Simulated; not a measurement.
The numbers below are computed, except where a source is named.
Ionisation of Bk, [Rn] 5f9 7s2, to Bk+, [Rn] 5f9 7s1, under several functionals. Scalar-relativistic Kohn-Sham, spin-polarised, spherical densities, finite nucleus; open shells are filled with parallel spins first (spin-orbit coupling, left out, can overturn this in heavy ions); a radial shooting solver on a logarithmic mesh with Libxc functionals.

| functional | E(Bk) (hartree) | Exc (hartree) | IE (eV) | -e(HOMO) (eV) | <r> HOMO (bohr) | IE error (eV) |
|---|---|---|---|---|---|---|
| exchange-only r2SCAN | -32045.8599 | -513.9576 | 5.053 | 0.063 | 1.323 | -1.145 |
| RPBE | -32049.0677 | -520.8071 | 6.063 | 1.954 | 1.294 | -0.135 |
| LDA (Slater exchange, Perdew-Zunger correlation) | -32032.7324 | -504.6081 | 6.444 | 2.310 | 1.291 | +0.246 |
| exchange-only LDA | -32022.3238 | -494.0990 | 5.325 | 0.796 | 1.316 | -0.873 |
| BP86 | -32051.2579 | -522.9518 | 6.308 | 2.147 | 1.295 | +0.110 |
| OLYP | -32058.3784 | -530.4643 | 5.923 | 2.015 | 1.282 | -0.274 |
| exchange-only B88 | -32044.2485 | -515.8767 | 5.419 | 0.835 | 1.318 | -0.778 |
| XLYP | -32051.0413 | -522.7048 | 6.270 | 1.816 | 1.301 | +0.072 |
| PBEsol | -32040.7062 | -512.4976 | 6.124 | 2.051 | 1.294 | -0.074 |
| HCTH/407 | -32064.3150 | -536.6426 | 6.524 | 2.309 | 1.279 | +0.326 |
| SOGGA | -32039.9364 | -511.7237 | 5.994 | 1.957 | 1.294 | -0.204 |

NIST Atomic Spectra Database: 6.198 eV (measured). Closest: XLYP. The Delta-SCF values span 1.47 eV, the total energies 41.99 hartree. The highest occupied level is 5f. Open shells are spherical and high-spin; term and fine-structure splittings are not resolved. Spin-orbit splitting is averaged out at the scalar-relativistic level.

Cost: 22 timed runs behind this took 0.34 to 0.67 s of wall time each (median 0.38 s), on one thread (processor not recorded).
